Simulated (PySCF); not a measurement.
Si2GeH4ClOF3

Si2GeH4ClOF3 is a molecule drawn to mimic a surface site (built as: Ge site whose three back bonds go to SiH3, Cl, OSiF3; end group H), neutral, singlet. The structure, one conformer, was relaxed in the gas phase by PBE0-D3(BJ)/def2-SVP. No frequency run checks that it is a minimum.

SMILES: F[Si](F)(F)[O][GeH]([SiH3])[Cl]

Coordinates in Å:
```
Ge1     1.252    0.654   -0.061
Si2     0.495   -0.408    1.939
Cl3     2.537   -0.746   -1.095
O4     -0.140    0.944   -1.161
Si5    -1.437    0.076   -1.551
F6     -1.297   -0.650   -2.962
F7     -2.742    0.989   -1.603
F8     -1.684   -1.061   -0.444
H9      1.972    2.007   -0.029
H10     0.272   -1.844    1.627
H11     1.568   -0.248    2.963
H12    -0.757    0.261    2.395
```

Shieldings: GIAO PBE0/pcSseg-1. Shifts are against computed references at the same level: H TMS (σ 31.27 ppm), Si TMS (σ 352.0 ppm). Core levels by delta-SCF with SCAN, pcX-2 on the ionised atom and pcseg-1 elsewhere, spin-free X2C (2p3/2 is the spin-free 2p value less a third of a first-order spin-orbit splitting); from the vacuum level, for chosen atoms.

Question: Give the shieldings and core levels atom by atom.

Answer: 
```tsv
atoms	bonded to	σ (ppm)	δ (ppm)	core level (eV)
Ge1	1 Cl + 1 O + 1 Si + 1 H	1252.0	-	-
Si2	1 Ge + 3 H	439.9	-88.0	2p3/2 107.45
Cl3	1 Ge	864.7	-	2p3/2 205.80
O4	1 Ge + 1 Si	251.9	-	1s 538.63
Si5	3 F + 1 O	447.6	-95.6	2p3/2 110.48
F6	1 Si	332.2	-	1s 693.44
F7	1 Si	334.9	-	-
F8	1 Si	336.0	-	-
H9	1 Ge	25.01	6.26	-
H10 H11 H12	1 Si	27.35	3.92	-
```

Values are those of this one static structure, with the three H of a rotating XH3 group averaged; atoms that internal rotation interchanges would show their mean in an NMR spectrum.

Question: Which of Si2, Si5 holds its core electrons tightest, and by how much against the loosest?

Answer: Si5 (bonded to 3 F + 1 O), by 3.04 eV over Si2 (bonded to 1 Ge + 3 H).

Question: By CAM-B3LYP/def2-SVPD (TDDFT singlets, Tamm-Dancoff triplets, ionisation by delta-SCF), where does absorption start, and what does vertical ionisation take?

Answer: The lowest singlet lies at 6.50 eV (f 0.051), the strongest of the first 6 at 7.44 eV (f 0.229), the lowest triplet at 5.86 eV; vertical ionisation takes 10.75 eV.

Shieldings and excitations lack spin-orbit coupling, which matters at and next to atoms heavier than Zn.

The 3 runs behind this took 8.1 min in all, one thread each of Arm Neoverse V1 on a shared host, launched as `OMP_NUM_THREADS=1 python cluster_run.py task.json out`.
